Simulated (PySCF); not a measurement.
Rn (radon, neutral) across methods

[Rn], closed-shell 1S. Calculation: PySCF 2.14, in def2-QZVPPD with the def2 core potential (60 electrons); scalar relativity through the core potential.

```tsv
method	E (hartree)	mean ε 5d (eV)	mean ε 6s (eV)	mean ε 6p (eV)	Σ⟨r²⟩ (bohr²)	⟨S²⟩
LDA	-288.3690	-45.934	-22.016	-7.913	69.85	0.000
r2SCAN0	-288.7727	-49.755	-24.323	-9.169	69.37	0.000
PW91	-288.8153	-46.037	-21.774	-7.792	69.87	0.000
PBE	-288.7123	-45.976	-21.710	-7.740	69.89	0.000
TPSSh	-288.6156	-47.268	-22.678	-8.302	69.62	0.000
UHF	-287.54349	-56.803	-29.135	-11.631	69.96	0.000
wB97X	-288.7352	-51.389	-26.668	-11.145	69.79	0.000
r2SCAN	-288.8199	-47.137	-22.369	-8.074	69.47	0.000
```

(1) Estimate the same row for PBE0.

Energies and moments cover only the electrons outside the core potential. Spin-orbit coupling, which splits the p, d and f shells strongly at this Z, is absent.

## Answers

(1) E (hartree) = -288.7079; mean ε 5d (eV) = -48.926; mean ε 6s (eV) = -23.847; mean ε 6p (eV) = -8.943; Σ⟨r²⟩ (bohr²) = 69.54; ⟨S²⟩ = 0.000.
